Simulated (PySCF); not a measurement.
Two-component Hartree-Fock for Th⁴⁷⁺ (thorium, charge +47)

Start: [Kr] 4d7; 4d3/2 filled at m_j = -3/2, -1/2, +1/2, +3/2; 4d5/2 filled at m_j = +1/2, +3/2, +5/2. Calculated with PySCF 2.14 in an even-tempered Gaussian basis (16 s from 6.6 bohr⁻², ratio 2.8; 14 p from 8.5 bohr⁻², ratio 2.8; 9 d from 8.5 bohr⁻², ratio 2.8; 3 f from 35 bohr⁻², ratio 3): generalised Hartree-Fock with the X2C-1e Hamiltonian and a Gaussian nucleus; one run each with spin-orbit coupling (SO) switched off, then screened by Boettger's factors.

```csv
spinor shell,electrons,"ε, spin-free (eV)","ε, screened SO (eV)",weight of nominal j (screened SO),"rms radius, screened SO (bohr)"
1s1/2,2,-112578.4,-112507.9,1.000,0.0158
2s1/2,2,-22882.9,-22859.4,1.000,0.0640
2p1/2,2,-19566.1,-22089.1,1.000,0.0537
2p3/2,4,-19566.1,-18649.8,1.000,0.0630
3s1/2,2,-7453.7,-7445.1,1.000,0.162
3p1/2,2,-6507.4,-7099.8,1.000,0.154
3p3/2,4,-6507.4,-6284.1,1.000,0.172
3d3/2,4,-5650.5,-5749.6,1.000,0.149
3d5/2,6,-5650.5,-5577.5,1.000,0.153
4s1/2,2,-3300.0,-3296.7,1.000,0.336
4p1/2,2,-2951.8,-3148.1,1.000,0.333
4p3/2,4,-2951.8,-2875.9,1.000,0.367
4d3/2,4,-2623.7,-2651.9,0.996,0.348
4d5/2,3,-2623.7,-2600.6,0.997,0.356
```

| quantity | spin-free | screened SO |
| --- | --- | --- |
| E (hartree) | -24920.27632 | -24994.84691 |
| M_J | 9/2 | 9/2 |
| ⟨J²⟩ | 24.751 | 24.751 |
| ⟨L²⟩ | 12.001 | 16.426 |
| ⟨S²⟩ | 3.750 | 2.611 |

Each row is a mean over spinors that exchange with the open shell spreads, by up to 27.685 eV (4p3/2).

Breit and QED terms are absent; they matter most for the inner s and p1/2 levels.

Densities and radii are taken from the X2C orbitals without a picture-change correction, which distorts them close to the nucleus.

Without spin-orbit coupling the j labels of p, d and f shells carry no meaning; the spin-free column gives the mean over the occupied spinors of each nl shell.

Timing: of two timed runs behind this, the shorter took 9.3 s of wall time and the longer 23 s, on one thread of Arm Neoverse N1. The hosts were shared with other jobs. Work shared with other runs, such as the integrals, isn't counted.
